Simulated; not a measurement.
Reactions of H$_{6}$InNSi, SMILES `N[SiH2][InH2]`.

Program: an electronic-structure code. Geometries: PBE0-D4/def2-TZVP. ΔE: electronic, gas phase. CCSD(T)/CBS adds triple-zeta CCSD(T) − MP2 to the extrapolated MP2 energy (def2 sets, frozen cores). This one scheme is used for every species. Elements past krypton have def2 core potentials. For I, In outer-core shells are correlated without core-valence functions, which leaves a few kJ/mol of doubt a bond. Each species was taken in one conformer, which may not be the lowest. Close contacts that the SMILES don't draw, and that count in the energies: In···N 2.39 Å in `N[SiH2][NH][InH2]`.

**Question.** Order these by ΔE at CCSD(T)/CBS, lowest first. (Best estimate.)
A. `N[SiH2][InH2]` + HI → `N[SiH2]I` + `[InH3]`
B. `N[SiH2][InH2]` + H₂ → `[InH3]` + `N[SiH3]`
C. `N[SiH2][InH2]` + disilane → `[SiH3][SiH2][InH2]` + `N[SiH3]`
D. `N[SiH2][InH2]` + `N[SiH](N)O` → `N[SiH2]N[SiH](N)O` + `[InH3]`
E. `N[SiH2][InH2]` + `N[SiH2]N[SiH](N)O` → `N[SiH2][NH][InH2]` + `N[SiH2][SiH](N)O`
F. `N[SiH2][InH2]` + `NCN` → `NCN[SiH2]N` + `[InH3]`
G. `N[SiH2][InH2]` + `[SiH3]OCS` → `[SiH3]O[CH](S)[InH2]` + `N[SiH3]`
H. `N[SiH2][InH2]` + `[SiH3]N[SiH3]` → `[SiH3][N]([SiH3])[InH2]` + `N[SiH3]`

**Answer.** A (-77.3 kJ/mol), D (-58.9 kJ/mol), F (-40.7 kJ/mol), H (-30.9 kJ/mol), C (-18.3 kJ/mol), B (+6.3 kJ/mol), G (+30.4 kJ/mol), E (+64.4 kJ/mol).

Largest T1 diagnostic: 0.015, for `[SiH3][N]([SiH3])[InH2]`.

Wall-clock times of runs on species here (2 to 15 atoms): PBE0-D4/def2-TZVP relaxation (18 runs), 0.15 s to 2.6 min each on 2 to 4 threads, plus one NVIDIA H100 GPU for 2 of the runs; PBE0-D4/def2-TZVP vibrational analysis (15 runs), 0.15 s to 4.5 min each on 2 to 4 threads. They ran on various AMD EPYC, Arm Neoverse and Intel Xeon processors (where recorded). Some hosts and some GPUs were shared, and the program was a development build.
